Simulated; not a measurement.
Cn I, configuration [Rn] 5f14 6d10 7s2 (a chosen configuration; the ground configuration is not known). Calculated with a radial shooting solver on a logarithmic mesh with Libxc functionals: scalar-relativistic Kohn-Sham, LDA (Slater exchange, Perdew-Wang correlation), spin-polarised, spherical densities, finite nucleus; Fermi nuclear charge, rms radius 6.07 fm (estimated from 0.836 A^(1/3) + 0.57 fm).

X-ray form factor f0, the Fourier transform of the density (f0(0) = 112):

sin(theta)/lambda (1/angstrom)  f0 (electrons)
0.05                                   110.604
0.1                                    106.859
0.15                                   101.749
0.2                                     96.186
0.25                                    90.726
0.3                                     85.607
0.4                                     76.567
0.5                                     68.947
0.6                                     62.478
0.8                                     52.196
1                                       44.586
1.25                                    37.693
1.5                                     32.601
2                                       24.829

Timing: the run behind this needed 0.48 s on one thread (processor not recorded).
